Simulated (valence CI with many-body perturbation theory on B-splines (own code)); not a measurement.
## Db LVI: E2, M1 decay

Method: configuration interaction combined with many-body perturbation theory (CI+MBPT): four valence electrons over a frozen Dirac-Fock core [Kr] 4d10, a basis of 8 s, 8 p, 9 d, 9 f, 6 g, 3 h, 2 i functions for each j, with the one-electron correlation potential Σ1, the two-electron term Σ2, the three-electron term Σ3, Breit, model QED; selected CI, second order for the rest, scaled by the run's own slope (own B-spline code, finite nucleus).

No measured spectrum was set against this ion. As an estimate, large intervals hold to a few tenths of a per cent, small ones and those within an open d or f shell to about a per cent. Core correlation moves these levels by up to 14000 cm⁻¹, and in measured spectra 5 to 20 % of such shifts remained as error; rates that hang on mixing are uncertain with them. Only levels of the ground parity were solved; by the run's estimate the other parity begins above the list, which can be wrong where configurations are misplaced. The start configuration was taken from a lighter ion of the sequence.

Lines 1 to 50 of 120 in falling wavelength, among levels below 93.078 eV, chosen from the decays that carry over 1 % of a level's rate. Wavelengths and rates use the calculated energies. Electric multipoles are in the length gauge, E1 and E2 with the static RPA response of the core. Weak lines are less certain than strong ones. Lines between different terms over intervals too small for the method are left out, as are lines whose strength nearly cancels. Branching is blank where the lifetime is uncertain.

Levels are named by their leading jj configuration (3d3/2^4 stands for four electrons in 3d with j = 3/2), which in mixed levels can hold well under half, so a name can repeat and another be missing. Letters in brackets count levels of one name in rising energy.

```tsv
λ vac (Å)	Upper	Lower	Type	A (s⁻¹)	Branch %
20070	(4f5/2^3 4f7/2) J=8	(4f5/2^3 4f7/2) J=7	M1	9.16e-01	100.0
13330	(4f5/2^3 4f7/2) J=7	(4f5/2^3 4f7/2) J=6 [a]	M1	5.59e+00	100.0
3131	(4f5/2^3 4f7/2) J=3 [c]	(4f5/2^3 4f7/2) J=4 [c]	M1	3.59e+02	2.5
2036	(4f5/2^3 4f7/2) J=6 [a]	(4f5/2^3 4f7/2) J=5 [a]	M1	2.17e+03	99.4
1929	(4f5/2^2 4f7/2^2) J=8 [b]	(4f5/2^2 4f7/2^2) J=7 [a]	M1	1.10e+03	1.1
1858	(4f5/2^4) J=2	(4f5/2^4) J=4	E2	3.93e-02	100.0
1814	(4f5/2^3 4f7/2) J=5 [b]	(4f5/2^3 4f7/2) J=6 [a]	M1	4.13e+02	1.6
1741	(4f5/2^3 4f7/2) J=2 [c]	(4f5/2^3 4f7/2) J=1 [b]	M1	2.75e+03	8.2
1502	(4f5/2^3 4f7/2) J=4 [b]	(4f5/2^3 4f7/2) J=3 [b]	M1	2.11e+03	11.9
1360	(4f5/2^3 4f7/2) J=5 [b]	(4f5/2^3 4f7/2) J=4 [a]	M1	2.12e+03	8.0
1286	(4f5/2^3 4f7/2) J=4 [b]	(4f5/2^3 4f7/2) J=3 [a]	M1	3.19e+02	1.8
1246	(4f5/2^3 4f7/2) J=5 [c]	(4f5/2^3 4f7/2) J=4 [b]	M1	2.61e+03	10.9
1220	(4f5/2^3 4f7/2) J=3 [c]	(4f5/2^3 4f7/2) J=4 [b]	M1	6.84e+02	4.8
1211	(4f5/2^3 4f7/2) J=4 [c]	(4f5/2^3 4f7/2) J=5 [b]	M1	1.73e+03	5.5
1171	(4f5/2^3 4f7/2) J=6 [b]	(4f5/2^3 4f7/2) J=5 [b]	M1	8.21e+02	20.0
1069	(4f5/2^2 4f7/2^2) J=6 [b]	(4f5/2^2 4f7/2^2) J=6 [a]	M1	2.34e+03	1.3
959.1	(4f5/2^3 4f7/2) J=5 [b]	(4f5/2^3 4f7/2) J=5 [a]	M1	1.77e+03	6.7
942.7	(4f5/2^3 4f7/2) J=4 [b]	(4f5/2^3 4f7/2) J=4 [a]	M1	3.20e+02	1.8
886.6	(4f5/2^3 4f7/2) J=5 [c]	(4f5/2^3 4f7/2) J=5 [b]	M1	1.23e+03	5.1
857.6	(4f5/2^3 4f7/2) J=4 [c]	(4f5/2^3 4f7/2) J=3 [b]	M1	1.61e+04	51.0
845.0	(4f5/2^4) J=0	(4f5/2^4) J=2	E2	8.87e+00	100.0
786.6	(4f5/2^2 4f7/2^2) J=3 [b]	(4f5/2^3 4f7/2) J=3 [c]	M1	4.48e+03	2.2
751.8	(4f5/2^3 4f7/2) J=6 [b]	(4f5/2^3 4f7/2) J=7	M1	1.65e+03	40.1
739.6	(4f5/2^3 4f7/2) J=3 [c]	(4f5/2^3 4f7/2) J=2 [b]	M1	1.45e+03	10.2
736.0	(4f5/2^3 4f7/2) J=2 [c]	(4f5/2^3 4f7/2) J=2 [b]	M1	3.99e+03	11.9
730.9	(4f5/2^3 4f7/2) J=4 [b]	(4f5/2^3 4f7/2) J=5 [a]	M1	7.43e+02	4.2
711.7	(4f5/2^3 4f7/2) J=6 [b]	(4f5/2^3 4f7/2) J=6 [a]	M1	4.74e+02	11.6
690.9	(4f5/2^2 4f7/2^2) J=5 [b]	(4f5/2^3 4f7/2) J=6 [b]	M1	3.65e+03	
673.2	(4f5/2^3 4f7/2) J=3 [c]	(4f5/2^3 4f7/2) J=3 [b]	M1	3.99e+03	28.0
644.1	(4f5/2^2 4f7/2^2) J=4 [c]	(4f5/2^3 4f7/2) J=4 [c]	M1	1.94e+04	4.3
641.6	(4f5/2^3 4f7/2) J=3 [c]	(4f5/2^3 4f7/2) J=2 [a]	M1	4.68e+03	33.0
640.7	(4f5/2^3 4f7/2) J=4 [c]	(4f5/2^3 4f7/2) J=4 [a]	M1	5.28e+03	16.8
638.9	(4f5/2^3 4f7/2) J=2 [c]	(4f5/2^3 4f7/2) J=2 [a]	M1	2.26e+03	6.7
628.7	(4f5/2^2 4f7/2^2) J=3 [b]	(4f5/2^3 4f7/2) J=4 [c]	M1	8.12e+03	3.9
626.2	(4f5/2^3 4f7/2) J=3 [c]	(4f5/2^3 4f7/2) J=3 [a]	M1	5.38e+02	3.8
623.6	(4f5/2^3 4f7/2) J=2 [c]	(4f5/2^3 4f7/2) J=3 [a]	M1	1.80e+03	5.4
595.5	(4f5/2^3 4f7/2) J=5 [c]	(4f5/2^3 4f7/2) J=6 [a]	M1	1.12e+03	4.7
587.4	(4f5/2^2 4f7/2^2) J=0 [a]	(4f5/2^3 4f7/2) J=1 [b]	M1	1.69e+04	14.2
536.9	(4f5/2^2 4f7/2^2) J=5 [a]	(4f5/2^3 4f7/2) J=5 [b]	M1	5.48e+04	11.9
536.8	(4f5/2^3 4f7/2) J=5 [c]	(4f5/2^3 4f7/2) J=4 [a]	M1	3.20e+03	13.4
535.2	(4f5/2^3 4f7/2) J=4 [c]	(4f5/2^3 4f7/2) J=5 [a]	M1	3.81e+02	1.2
532.1	(4f5/2^2 4f7/2^2) J=4 [b]	(4f5/2^3 4f7/2) J=4 [b]	M1	2.07e+04	7.1
531.8	(4f5/2^3 4f7/2) J=3 [c]	(4f5/2^3 4f7/2) J=4 [a]	M1	5.60e+02	3.9
527.3	(4f5/2^3 4f7/2) J=6 [b]	(4f5/2^3 4f7/2) J=5 [a]	M1	1.16e+03	28.2
519.8	(4f5/2^2 4f7/2^2) J=6 [a]	(4f5/2^3 4f7/2) J=6 [a]	M1	5.21e+04	8.6
495.8	(4f5/2^3 4f7/2) J=1 [b]	(4f5/2^4) J=0	M1	2.05e+05	92.2
494.3	(4f5/2^3 4f7/2) J=1 [a]	(4f5/2^4) J=2	M1	1.57e+05	100.0
487.2	(4f5/2^2 4f7/2^2) J=4 [c]	(4f5/2^3 4f7/2) J=4 [b]	M1	1.10e+04	2.4
478.3	(4f5/2^2 4f7/2^2) J=3 [b]	(4f5/2^3 4f7/2) J=4 [b]	M1	4.31e+04	20.8
472.0	(4f5/2^3 4f7/2) J=5 [a]	(4f5/2^4) J=4	M1	3.30e+05	100.0
```

Run time: the run behind this took 3.5 min of wall time on one thread of Intel Xeon at 2.3 GHz. The host was shared, so the time is rough.
